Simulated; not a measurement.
`C[SiH2]C1=C(F)C1`, charge 0, multiplicity 1.

Task: Give a relaxed structure at PBE0-D4/def2-TZVP (the Gaussian-basis code of the program). (An estimate is asked.)

Result: Computed: 
Z-matrix (Å, degrees):
```
C
Si 1 1.866
H 1 1.092 2 110.7
H 1 1.092 2 110.6 3 120.0
H 1 1.092 2 110.7 3 -120.0
C 2 1.835 1 110.8 3 60.0
H 2 1.488 1 111.1 3 -179.9
H 2 1.488 1 111.1 3 -60.1
C 6 1.287 2 157.2 1 0.0
C 6 1.580 2 143.3 1 180.0
F 9 1.309 6 146.6 2 -0.0
H 10 1.091 6 118.3 2 -72.5
H 10 1.091 6 118.3 2 72.5
```
Point group Cs.
This is one stationary point; other conformers may exist.

Wall time of a run on this molecule: PBE0-D4/def2-TZVP vibrational analysis, 4 min. It ran on 4 threads of Arm Neoverse V2. Shared host; development build.
